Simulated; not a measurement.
`C[O][In]([Cl])[Br]` + `O[Si@@H](Cl)[Si@@H](O)Cl` → `CO[Si@H](Cl)[Si@H](O)Cl` + `[OH][In]([Cl])[Br]`  (substitution at a C–O bond)

Computed with an electronic-structure code on PBE0-D4/def2-TZVP structures; ΔE is electronic, products minus reactants. CCSD(T)/CBS adds triple-zeta CCSD(T) − MP2 to the extrapolated MP2 energy (def2 sets, frozen cores). Functionals use def2-TZVPP. B3LYP here is the variant with VWN-RPA as its local correlation; programs differ in this. Elements past krypton have def2 core potentials. For Br, In outer-core shells are correlated without core-valence functions, which leaves a few kJ/mol of doubt a bond. Scalar relativity is left out up to krypton. One conformer a species, not always the lowest.

`C[O][In]([Cl])[Br]`:

Z-matrix (Å, degrees):
```
C
O 1 1.410
H 1 1.097 2 113.8
H 1 1.095 2 108.7 3 120.1
H 1 1.096 2 110.2 3 -121.3
In 2 1.958 1 122.3 3 15.0
Br 6 2.445 2 118.8 1 -3.8
Cl 6 2.294 2 119.1 1 177.2
```

`O[Si@@H](Cl)[Si@@H](O)Cl`:

Z-matrix (Å, degrees):
```
Si
Cl 1 2.063
Si 1 2.343 2 106.2
O 1 1.636 2 111.8 3 117.8
H 1 1.477 2 107.3 3 -125.2
O 3 1.645 1 101.6 2 90.2
Cl 3 2.063 1 110.6 2 -152.1
H 3 1.484 1 116.9 2 -31.3
H 4 0.961 1 116.4 2 -79.9
H 6 0.959 3 119.3 1 -176.7
```

`CO[Si@H](Cl)[Si@H](O)Cl`:

Z-matrix (Å, degrees):
```
C
O 1 1.415
H 1 1.090 2 108.1
H 1 1.095 2 111.2 3 119.4
H 1 1.094 2 110.7 3 -119.3
Si 2 1.638 1 124.6 3 -170.8
Si 6 2.341 2 101.4 1 177.3
Cl 6 2.065 2 110.5 1 -64.8
H 6 1.485 2 110.7 1 51.8
O 7 1.636 6 107.8 2 30.0
Cl 7 2.064 6 106.2 2 -89.9
H 7 1.477 6 116.9 2 150.6
H 10 0.961 7 115.9 6 -35.1
```

`[OH][In]([Cl])[Br]`:

Cartesian coordinates in Å:
```
O 0.803 -1.224 0.594
In -0.023 0.410 -0.110
Cl -2.200 0.293 -0.875
Br 1.222 2.493 -0.167
H 0.198 -1.971 0.557
```

Question: Is it downhill or uphill in electronic energy at CCSD(T)/CBS, and by how much? (Best estimate.)

Answer: the program gave: Downhill: ΔE = -2.3 kcal/mol.

Question: What do these levels give: PBE-D4, PBE0-D4, B3LYP-D4, ωB97X-V, B2PLYP, r2SCAN, B3LYP, HF/def2-TZVPP, SCS-MP2/def2-TZVPP, HF/def2-QZVPP, SCS-MP2/def2-QZVPP, HF/CBS(def2)? (An estimate is asked.)

Answer: The calculation gave: PBE-D4 -2.2, PBE0-D4 -2.4, B3LYP-D4 -2.6, ωB97X-V -2.7, B2PLYP -2.4, r2SCAN -2.1, B3LYP -2.3, HF/def2-TZVPP -2.7, SCS-MP2/def2-TZVPP -2.7, HF/def2-QZVPP -2.7, SCS-MP2/def2-QZVPP -2.6, HF/CBS(def2) -2.7 kcal/mol.

Largest T1 diagnostic among the species: 0.014.

Wall-clock times of runs on species here (5 to 13 atoms): PBE-D4/def2-TZVPP single point (4 runs), 2.2 to 6 s each on 2 to 4 threads, plus one NVIDIA H100 GPU for 2 of the runs; B3LYP-D4/def2-TZVPP single point (4 runs), 2.8 to 9.5 s each on 2 to 4 threads, plus one NVIDIA H100 GPU for 2 of the runs; CCSD(T)/def2-TZVPP single point (4 runs), 5.5 to 76 s each on 2 to 4 threads, plus one NVIDIA H100 GPU for 3 of the runs; PBE0-D4/def2-TZVP vibrational analysis (2 runs), 98 s to 2.2 min each on 2 to 4 threads, plus one NVIDIA H100 GPU for one of the runs. The processor was AMD EPYC 7R13 (where recorded). Some hosts and some GPUs were shared, so the times are rough. The program was a development build.
